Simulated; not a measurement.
Consider the ligand exchange at a B–C bond: `BCSBO` + `OCO[SiH3]` → `BOCO[SiH3]` + `CSBO`.

Calculated with an electronic-structure code (gas phase, PBE0-D4/def2-TZVP geometries, no zero-point term in ΔE). CBS: MP2 limit from def2 TZ/QZ plus the TZ coupled-cluster correction, frozen cores. Functionals use def2-TZVPP. Each species was taken in one conformer, which may not be the lowest. Close contacts that the SMILES don't draw, and that count in the energies: S···B 2.14 Å in `BCSBO`.

```
        level  ΔE (kJ/mol)
    r2SCAN-D4       -109.2
      PBE0-D4       -106.1
      ωB97X-V       -121.1
HF/def2-TZVPP       -156.7
```

(1) What does CCSD(T)/CBS give? (Estimate.)

Largest T1 diagnostic among the species: 0.014.

## Answers

(1) The calculation gave: -116.0 kJ/mol. The listed levels differ from it by 6.8, 9.9, -5.1, -40.7 kJ/mol.

In def2-TZVPP, CCSD(T) changes the Hartree–Fock value by +38.8 kJ/mol (the triples alone add +6.4 kJ/mol) and MP2 changes it by +44.3 kJ/mol. From PBE to PBE0 (25 % exact exchange), in def2-TZVPP and without D4, ΔE moves by −4.1 kJ/mol. The D4 term adds +4.6 kJ/mol with B3LYP and +2.1 kJ/mol with PBE0; it sums over pairs of atoms, weighted by their polarisabilities, and B3LYP, whose exchange is more repulsive, gets the larger term.

B3LYP here is the variant with VWN-RPA as its local correlation; programs differ in this.

CCSD(T)/CBS has its own doubt, a few kJ/mol and more with outer-core shells, so smaller differences from it don't rank the levels.

Wall-clock times of runs on species here (9 to 12 atoms): PBE0-D4/def2-TZVPP single point (4 runs), 2.1 to 3.5 s each; wB97X-V/def2-TZVPP single point (4 runs), 6 to 10 s each; PBE0-D4/def2-TZVP relaxation (4 runs), 27 to 72 s each; PBE0-D4/def2-TZVP vibrational analysis (3 runs), 1.7 to 3.2 min each. They ran on 2 to 4 threads of Arm Neoverse V1 or Arm Neoverse V2 (where recorded). Some hosts were shared, so the times are rough. The program was a development build.
